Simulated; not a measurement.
Gas-phase electronic energies from the program, PBE0-D4/def2-TZVP geometries. CBS: MP2 limit from def2 TZ/QZ plus the TZ coupled-cluster correction, frozen cores. This one scheme is used for every species. Functionals use def2-TZVPP. B3LYP here is the variant with VWN-RPA as its local correlation; programs differ in this. For Ge outer-core shells are correlated without core-valence functions, which leaves a few kJ/mol of doubt a bond. Scalar relativity is left out up to krypton. Each species was taken in one conformer, which may not be the lowest.

Consider the cleavage of the Ge–B bond: `C[BH][GeH2][CH3]` + `C#CO` → `C#C[O][GeH2][CH3]` + `BC`.

```
          level  ΔE (kJ/mol)
      r2SCAN-D4        -62.5
        PBE0-D4        -53.7
       B3LYP-D4        -66.6
        ωB97X-V        -65.9
          B3LYP        -65.1
CCSD/def2-TZVPP        -63.9
  HF/def2-QZVPP        -85.0
   HF/CBS(def2)        -85.3
```

Question: What does CCSD(T)/CBS give? (Best estimate.)

Answer: the program gave: -60.5 kJ/mol. The listed levels differ from it by -2.0, 6.8, -6.1, -5.4, -4.6, -3.4, -24.5, -24.8 kJ/mol.

Largest T1 diagnostic among the species: 0.013.

In def2-TZVPP, CCSD(T) changes the Hartree–Fock value by +19.6 kJ/mol (the triples alone add +0.3 kJ/mol) and MP2 changes it by +12.4 kJ/mol. From PBE to PBE0 (25 % exact exchange), in def2-TZVPP and without D4, ΔE moves by −3.0 kJ/mol.

CCSD(T)/CBS has its own doubt, a few kJ/mol and more with outer-core shells, so smaller differences from it don't rank the levels.

Wall-clock times of runs on species here (5 to 13 atoms): PBE0-D4/def2-TZVPP single point (4 runs), 0.45 to 3.6 s each; CCSD(T)/def2-TZVPP single point (4 runs), 2.7 s to 4.6 min each. They ran on 2 to 4 threads of Arm Neoverse V1 or Arm Neoverse V2 (where recorded). Some hosts were shared with other jobs. The program was a development build.
